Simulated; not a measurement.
Gas-phase electronic energies from the program, PBE0-D4/def2-TZVP geometries. CBS: MP2 limit from def2 TZ/QZ plus the TZ coupled-cluster correction, frozen cores. This one scheme is used for every species. For Ge outer-core shells are correlated without core-valence functions, which leaves a few kJ/mol of doubt a bond. Scalar relativity is left out up to krypton. One conformer a species, not always the lowest.

Reaction (cleavage of the Si–Ge bond): `C=C[SiH](F)[GeH3]` + H–F → `C=C[SiH](F)F` + GeH₄

| species | CCSD/def2-TZVPP energy (Eh) |
| --- | --- |
| `C=C[SiH](F)[GeH3]` | -2544.68117 |
| H–F | -100.33828 |
| `C=C[SiH](F)F` | -567.09925 |
| GeH₄ | -2077.97792 |

Question: Work out ΔE.

Answer: ΔE = (-567.09925) + (-2077.97792) − (-2544.68117) − (-100.33828) = -0.05772 Eh = -36.2 kcal/mol. CCSD(T)/CBS gives -34.4 kcal/mol.

Question: What do rigid-rotor, harmonic-oscillator terms from PBE0-D4/def2-TZVP frequencies (298.15 K, 1 bar) make of the CCSD(T)/CBS value? (An estimate is asked.)

Answer: Computed: ΔZPE = 0.0 kcal/mol, ΔH = -35.3 kcal/mol, ΔS = -14 J/(mol·K), ΔG = -34.3 kcal/mol.

Largest T1 diagnostic among the species: 0.012.

The D4 term adds +1.9 kcal/mol with B3LYP and +1.1 kcal/mol with PBE0; it sums over pairs of atoms, weighted by their polarisabilities, and B3LYP, whose exchange is more repulsive, gets the larger term. Leaving LDA and LC-ωPBE aside and taking each functional with its dispersion term where it has one, the values, not all of them listed here, spread over 8.0 kcal/mol, from B97M-V to revPBE-D4.

B3LYP here is the variant with VWN-RPA as its local correlation; programs differ in this.

Wall times of runs on species here (2 to 12 atoms): PBE-D4/def2-TZVPP single point (4 runs), 0.2 to 4 s each on 2 threads, plus one NVIDIA H100 GPU for one of the runs; PBE0-D4/def2-TZVP vibrational analysis (4 runs), 1.2 s to 3.5 min each on 2 threads, plus one NVIDIA H100 GPU for one of the runs. The processor wasn't recorded. Some GPUs were shared, so the times are rough. The program was a development build.
